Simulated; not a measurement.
The numbers below are computed, except where a source is named.
Q: All-electron atom: neutral livermorium in [Rn] 5f14 6d10 7s2 7p4 (a chosen configuration; the ground configuration is not known). Code: a radial shooting solver on a logarithmic mesh with Libxc functionals. Model: scalar-relativistic Kohn-Sham, SCAN, spin-polarised, spherical densities, finite nucleus; open shells are filled with parallel spins first (spin-orbit coupling, left out, can overturn this in heavy ions); meta-GGA in the generalised Kohn-Sham scheme; Fermi nuclear charge, rms radius 6.12 fm (estimated from 0.836 A^(1/3) + 0.57 fm). Some entries of the table are withheld. Estimate them.

orbital,occ.,eigenvalue (hartree),r(max) (bohr)
1s up,1,-7798.040,0.004745
1s down,1,-7798.040,0.004745
2s up,1,-1619.012,0.03185
2s down,1,-1619.012,0.03185
2p up,3,-1182.389,0.03031
2p down,3,-1182.388,0.03031
3s up,1,-438.7872,0.09297
3s down,1,-438.7864,0.09297
3p up,3,-322.7180,0.1029
3p down,3,-322.7173,0.1029
3d up,5,-257.4114,0.08575
3d down,5,-257.4107,0.08575
4s up,1,-128.3085,0.2067
4s down,1,-128.3078,0.2067
4p up,3,-90.79599,0.2344
4p down,3,-90.79550,0.2344
4d up,5,-65.89047,0.2376
4d down,5,-65.88982,0.2376
4f up,7,-43.52617,0.1999
4f down,7,-43.52538,0.1999
5s down,1,-34.76022,0.4103
5s up,1,-34.76008,0.4103
5p down,3,-22.21786,0.4752
5p up,3,-22.21586,0.4752
5d down,5,-12.98810,0.5205
5d up,5,-12.98640,0.5205
6s down,1,-6.98745,0.8022
6s up,1,-6.97981,0.8021
5f up,7,-4.64412,0.5648
5f down,7,-4.64318,0.5647
6p down,3,-3.48344,(1)
6p up,3,-3.46911,(2)
6d down,5,-0.97803,(3)
6d up,5,-0.97599,(4)
7s up,1,-0.80166,1.753
7s down,1,-0.77914,1.752
7p up,3,-0.22293,(5)
7p down,1,-0.17339,(6)

A: 
(1) 6p down r(max) (bohr): 0.9755
(2) 6p up r(max) (bohr): 0.9744
(3) 6d down r(max) (bohr): 1.208
(4) 6d up r(max) (bohr): 1.213
(5) 7p up r(max) (bohr): 2.493
(6) 7p down r(max) (bohr): 2.442

Cost: the calculation behind this took 0.56 s of wall time on one thread of AMD EPYC 7R43. The host was shared with other jobs.
